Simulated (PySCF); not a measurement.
Compound: C₇H₉N₂ (doublet state).
Atom-mapped SMILES: `[CH2:1][NH:2][c:3]1[cH:4][cH:5][c:6]([NH2:7])[cH:8][cH:9]1` (hydrogens: H10, H11 on C1; H12 on N2; H13 on C4; H14 on C5; H15, H16 on N7; H17 on C8; H18 on C9)

Geometry (GFN2-xTB, Å), atoms numbered from 1 in this order:
```
atom  x, y, z in Å
C1     3.2749    0.1283   -0.4922
N2     2.2741   -0.3457    0.2958
C3     0.9230   -0.1847    0.1657
C4     0.3291    0.5455   -0.8777
C5    -1.0386    0.6704   -0.9543
C6    -1.8754    0.0800   -0.0051
N7    -3.2582    0.1448   -0.1358
C8    -1.2890   -0.6437    1.0366
C9     0.0762   -0.7741    1.1212
H10    4.2809   -0.1386   -0.2490
H11    3.0515    0.6843   -1.3755
H12    2.5632   -0.8877    1.0988
H13    0.9457    1.0164   -1.6256
H14   -1.4791    1.2360   -1.7637
H15   -3.5996    0.9188   -0.6849
H16   -3.7772   -0.0005    0.7166
H17   -1.9217   -1.1052    1.7818
H18    0.5116   -1.3378    1.9357
```

The hyperfine couplings belong to this conformer and change with its torsions.

Level of theory: PySCF 2.14.0, UKS B3LYP, pcH-1 on C H N, non-relativistic, mean-field spin-orbit, GIAO. One conformer (not necessarily the lowest) at the GFN2-xTB geometry, without solvent, vibrations or thermal averaging. A GFN2-xTB geometry isn't a minimum of the functional, and hyperfine couplings can be far from their values at a DFT geometry. The SCF solution wasn't tested for stability.

Largest spin populations (Mulliken): C1 (+0.81), N2 (+0.13), C4 (+0.12) and C6 (+0.09). No atom but C1 exceeds +0.15. The angles at C1 add up to 359.8°, so it is planar; its axial dipolar tensor and the negative couplings of its protons fit spin in a p orbital normal to that plane.

(1) McConnell's relation a(H) = Q·ρ ties the coupling of a proton on a planar π carbon to the spin population of that carbon. What Q do the computed values give?

## Answers

(1) 
```csv
H,C,ρ(C),a(H) (G),a/ρ (G)
H10,C1,+0.810,-17.98,-22.2
H11,C1,+0.810,-18.29,-22.6
H13,C4,+0.117,-2.72,-23.3
```

A least-squares line through the origin gives Q = -22.4 G with Mulliken populations. In every row coupling and population have opposite signs.

Couplings in gauss use g_iso = 2.0028.

Run time: the PySCF run behind this (18 atoms in its input) took 91 s of wall time on one thread of Arm Neoverse V2, with a peak memory of 1.1 GiB. The host was shared with other jobs.
